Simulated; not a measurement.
Charge is removed step by step from the 1s1/2 level of the lawrencium ion Lr100+, starting from [He] 2s1. Calculated with a radial shooting solver on a logarithmic mesh with Libxc functionals: Dirac Kohn-Sham, BLYP, spin-unpolarised, spherical densities, finite nucleus; Fermi nuclear charge, rms radius 5.95 fm (estimated from 0.836 A^(1/3) + 0.57 fm).

removed (e)  E - E(0) (eV)  eigenvalue (eV)  E minus straight line (eV)
0                    0.000          -169394                       0.000
0.125                21191          -169657                    -113.737
0.25                 42414          -169918                    -194.710
0.375                63670          -170179                    -243.027
0.5                  84959          -170439                    -258.816
0.625               106280          -170697                    -242.221
0.75                127633          -170954                    -193.413
0.875               149018          -171209                    -112.594
1                   170435          -171463                       0.000

Removing the whole electron costs 170435 eV by Delta-SCF, against 169394 eV from minus the eigenvalue at the starting occupation. Slater's transition state (half an electron removed) gives 170439 eV. Integrating minus the eigenvalue over the occupation (Janak's theorem) gives 170435 eV. The mean slope of the eigenvalue, de/dn, is 2070 eV per electron.

Run times: 9 timed runs behind this took 0.02 s of wall time each, on one thread of AMD EPYC 7R43. The hosts were shared with other jobs, which can slow a run.
